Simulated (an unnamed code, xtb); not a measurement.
# Relative energy of two isomers of FH3SbSi−

Structure a: `[F][SbH][SiH2-]`, a singlet. Structure b: `[F][Sb-][SiH3]`, a singlet. Both are isolated ions in the gas phase, relaxed with B3LYP-D3(BJ)/def2-SVPD; the shapes shown needn't be the lowest conformers.

a (Å):

```xyz
6

F    -1.0964   -0.4959    1.9577
Sb   -2.1296    0.7606    0.7148
Si   -1.8219   -0.4390   -1.6089
H    -0.7473    1.7967    0.5015
H    -3.3488   -0.6202   -1.7461
H    -1.8227    0.9773   -2.2295
```

b (Å):

```xyz
6

F    -3.0152   -0.2249    2.0341
Sb   -1.4623    1.0098    1.4302
Si   -1.6275    0.3728   -1.0390
H    -0.5572    1.1644   -1.7554
H    -2.8969    0.6950   -1.7972
H    -1.3641   -1.0605   -1.4469
```

Energies in hartree; the thermal terms are from B3LYP-D3(BJ)/def2-SVPD harmonic frequencies (ideal gas, rigid rotor, one conformer each, 298.15 K, 1 atm) and include the zero-point energy:

```
                               a           b
E, CCSD(T)/def2-SVPD  −629.722788  −629.739848
    E, MP2/def2-SVPD  −629.668792  −629.689316
  E, MP2/def2-TZVPPD  −630.199238  −630.222165
   zero-point energy     0.022584     0.024994
        H(298 K) − E     0.029229     0.031453
        G(298 K) − E    −0.008109    −0.005584
```

Question: Correct the CCSD(T) difference for the basis set by the MP2 change, then work out ΔE, ΔE₀, ΔH and ΔG for a → b in kJ/mol (1 Eh = 2625.50 kJ/mol) and the equilibrium ratio [b]/[a].

Answer: 1. Differences b − a: CCSD(T) −0.017060, MP2 in the small set −0.020524, MP2 in the large set −0.022927 Eh.
2. ΔE = −0.017060 + (−0.022927 − (−0.020524)) = −0.019463 Eh = −51.10 kJ/mol.
3. ΔE₀ = ΔE + ΔZPE = −0.019463 + (+0.002410) Eh = −44.77 kJ/mol.
4. ΔH = ΔE + (+0.002224) Eh = −45.26 kJ/mol.
5. ΔG = ΔE + (+0.002525) Eh = −44.47 kJ/mol, so ΔS = (ΔH − ΔG)/T = −2.7 J/(mol K).
6. kT = 0.9442 mEh, so K = [b]/[a] = exp(−ΔG/kT) = exp(+17.94) ≈ 6.2 × 10^7.

Structure b is favoured at this temperature. An error of 4 kJ/mol in ΔG would change K by a factor of 5. Mirror images and further conformers aren't counted.

As drawn, b has 1 Si–H in place of 1 Sb–H.

Other levels gave ΔE = −78.9 (GFN2-xTB); −134.0 (HF/STO-3G, GFN2-xTB geometries); −47.8 (r2SCAN-D4/def2-SVPD, GFN2-xTB geometries); −45.5 (B3LYP-D3(BJ)/def2-SVPD); −78.0 (HF/def2-SVPD); −53.9 (MP2/def2-SVPD); −44.8 (CCSD(T)/def2-SVPD) kJ/mol. The correlated steps freeze 10 core orbitals; the filled d shell of Sb is correlated, in a basis made for valence electrons. Atoms past krypton carry core potentials in the def2 sets, without spin–orbit terms. Programs: unnamed code, xtb 6.7.1.

Wall times with 6 atoms in the input: unnamed code (12 runs), 1.3 s to 4.9 min each. They ran on one thread of AMD EPYC (Zen 3). Each time covers all that its run computed. The hosts were shared with other jobs. The unnamed code was a development build.
